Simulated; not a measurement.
Gas-phase electronic energies from the program, PBE0-D4/def2-TZVP geometries. CCSD(T)/CBS is the MP2 limit (def2-TZVPP, def2-QZVPP) plus CCSD(T) − MP2 in def2-TZVPP, frozen cores. DFT in def2-TZVPP. def2 core potentials past Kr. For Zr outer-core shells are correlated without core-valence functions, which leaves a few kJ/mol of doubt a bond. One conformer a species, not always the lowest.

Reaction (redistribution): `FC([SiH3])[SiH2]S` + `[F][Zr]([SH])([Cl])[Cl]` → `F[SiH2]C(F)[SiH3]` + `[SH][Zr]([SH])([Cl])[Cl]`

`FC([SiH3])[SiH2]S`:

```xyz
12

F     0.403    1.722    0.090
C    -0.143    0.514   -0.390
Si   -1.891    0.306    0.314
Si    1.062   -0.880    0.041
S     2.986   -0.508   -0.798
H    -0.205    0.594   -1.483
H    -1.830    0.186    1.792
H    -2.465   -0.938   -0.265
H    -2.731    1.472   -0.060
H     1.124   -1.009    1.519
H     0.583   -2.145   -0.569
H     3.107    0.686   -0.191
```

`[F][Zr]([SH])([Cl])[Cl]`:

```xyz
6

F     0.921    0.648   -1.565
Zr   -0.361    0.171   -0.275
S     0.836   -0.846    1.568
Cl   -1.886   -1.365   -1.135
Cl   -1.508    2.044    0.498
H     1.997   -0.652    0.909
```

`F[SiH2]C(F)[SiH3]`:

```xyz
11

F    -1.721   -0.684    1.524
Si   -0.712   -1.368    0.485
C    -0.155   -0.038   -0.729
F     0.658   -0.695   -1.677
Si    0.807    1.417    0.014
H    -1.429   -2.453   -0.225
H     0.447   -1.902    1.237
H    -1.031    0.356   -1.260
H     1.993    0.906    0.747
H     1.243    2.334   -1.069
H    -0.099    2.127    0.953
```

`[SH][Zr]([SH])([Cl])[Cl]`:

```xyz
7

S     1.493    0.940    1.553
Zr   -0.310   -0.040    0.291
S     0.799   -1.346   -1.412
Cl   -1.575   -1.421    1.670
Cl   -1.603    1.600   -0.745
H     1.586    1.913    0.621
H    -0.389   -1.647   -1.978
```

| level | ΔE (kcal/mol) |
| --- | --- |
| PBE-D4 | 5.4 |
| PBE | 5.5 |
| MP2/def2-TZVPP | -0.5 |
| HF/CBS(def2) | 0.7 |

Task: What does CCSD(T)/CBS give? (An estimate is asked.)

Result: the program gave: +1.2 kcal/mol. The listed levels differ from it by 4.2, 4.3, -1.7, -0.5 kcal/mol.

Largest T1 diagnostic among the species: 0.017.

From PBE to PBE0 (25 % exact exchange), in def2-TZVPP and without D4, ΔE moves by −1.3 kcal/mol.

CCSD(T)/CBS has its own doubt, a few kJ/mol and more with outer-core shells, so smaller differences from it don't rank the levels.

Wall times of runs on species here (6 to 12 atoms): PBE-D4/def2-TZVPP single point (4 runs), 1.9 to 3.8 s each; PBE0-D4/def2-TZVPP single point (4 runs), 2.4 to 6.5 s each; MP2/def2-QZVPP single point (4 runs), 14 to 34 s each; PBE0-D4/def2-TZVP relaxation (4 runs), 23 s to 2.6 min each; PBE0-D4/def2-TZVP vibrational analysis (2 runs), 98 s to 2.6 min each; CCSD(T)/def2-TZVPP single point (4 runs), 95 s to 5 min each. They ran on 4 threads of Arm Neoverse V1 or Intel Xeon 6975P-C. The hosts were shared, so the times are rough. The program was a development build.
